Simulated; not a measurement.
A set of 12 reactions (ligand exchange), with CCSD(T)/CBS values in kJ/mol:

```csv
reaction,ΔE
`C[N](C)[AlH][NH2]` + H–F → `C[N](C)[AlH][F]` + NH₃,-102.1
`[SiH3]O[Si](Cl)(Cl)Cl` + HI → `Cl[Si](Cl)(Cl)I` + `O[SiH3]`,51.6
`C[SiH2][NH][GeH3]` + HBr → `C[SiH2]Br` + `[NH2][GeH3]`,-39.9
`[SiH3]NCS` + `O[Si](O)(F)O[SiH3]` → `O[Si](F)(O[SiH3])O[SiH3]` + `NCS`,-54.4
`C[SiH2][SiH2][AsH2]` + H–F → `C[SiH2][SiH2]F` + `[AsH3]`,-80.9
`SB1[SiH2][SiH2]1` + H–F → `FB1[SiH2][SiH2]1` + H₂S,-5.9
`N[Si](N)(F)Cl` + H–F → `N[Si](N)(F)F` + HCl,-51.1
`CB(Cl)Br` + HCl → `CB(Cl)Cl` + HBr,-7.1
`BO[SiH](F)C=C` + `O[SiH3]` → `C=C[SiH](F)O[SiH3]` + `BO`,-27.2
`N=[CH][SnH3]` + `OCO` → `OC[O][SnH3]` + `C=N`,-36.7
`[F][Al]([F])[I]` + CH₃OH → `C[O][Al]([F])[F]` + HI,17.7
`[AlH2][CH](S)O[SiH3]` + `N=CO` → `N=C[O][AlH2]` + `[SiH3]OCS`,-107.6
```

Calculated with an electronic-structure code (gas phase, PBE0-D4/def2-TZVP geometries, no zero-point term in ΔE). CCSD(T)/CBS is the MP2 limit (def2-TZVPP, def2-QZVPP) plus CCSD(T) − MP2 in def2-TZVPP, frozen cores. This one scheme is used for every species. DFT in def2-TZVPP. B3LYP here is the variant with VWN-RPA as its local correlation; programs differ in this. Elements past krypton have def2 core potentials. For As, Br, Ge, I, Sn outer-core shells are correlated without core-valence functions, which leaves a few kJ/mol of doubt a bond. Scalar relativity is left out up to krypton. Each species was taken in one conformer, which may not be the lowest. Close contacts that the SMILES don't draw, and that count in the energies: S···Al 2.50 Å in `[AlH2][CH](S)O[SiH3]`.

(1) Give the mean, mean absolute and largest difference (level minus CCSD(T)/CBS, kJ/mol) for: PBE-D4, r2SCAN-D4, B3LYP-D4, ωB97X-V, ωB97M-V, B2PLYP, PBE, r2SCAN, PBE0, B3LYP, SCS-MP2/def2-TZVPP, MP2/def2-QZVPP, HF/CBS(def2), MP2/CBS(def2). (Best estimate.)

The largest T1 diagnostic in the set is 0.018, for `SB1[SiH2][SiH2]1` (customary mark 0.02).

CCSD(T)/CBS is a level of theory with its own doubt, and the functionals carry their triple-zeta basis error, so these figures describe this set and don't rank the functionals.

Answers

(1) Computed: 
```csv
level,mean,mean absolute,largest
PBE-D4,3.6,7.4,24.8
r2SCAN-D4,-0.7,4.0,13.1
B3LYP-D4,-2.6,4.4,-11.4
ωB97X-V,-2.5,3.8,-12.4
ωB97M-V,-1.6,4.1,-12.0
B2PLYP,-4.4,5.6,-14.5
PBE,1.2,7.1,20.1
r2SCAN,-1.4,4.4,12.0
PBE0,1.1,5.1,11.9
B3LYP,-6.5,8.1,-21.3
SCS-MP2/def2-TZVPP,-2.4,4.1,-9.2
MP2/def2-QZVPP,1.1,2.6,10.3
HF/CBS(def2),-12.8,17.9,-39.9
MP2/CBS(def2),1.5,4.3,12.8
```

Wall times of runs on species here (2 to 14 atoms): PBE-D4/def2-TZVPP single point (41 runs), 0.2 to 11 s each on 2 to 4 threads, plus one NVIDIA H100 GPU for 3 of the runs; wB97X-V/def2-TZVPP single point (41 runs), 0.4 to 24 s each on 2 to 4 threads, plus one NVIDIA H100 GPU for 3 of the runs; CCSD(T)/def2-QZVPP single point (13 runs), 0.75 s to 9.2 min each on 2 threads, plus one NVIDIA H100 GPU for 2 of the runs; PBE0-D4/def2-TZVP vibrational analysis (34 runs), 1.2 s to 6.4 min each on 2 to 4 threads, plus one NVIDIA H100 GPU for one of the runs. They ran on various AMD EPYC, Arm Neoverse and Intel Xeon processors (where recorded). Some hosts and some GPUs were shared with other jobs. The program was a development build.
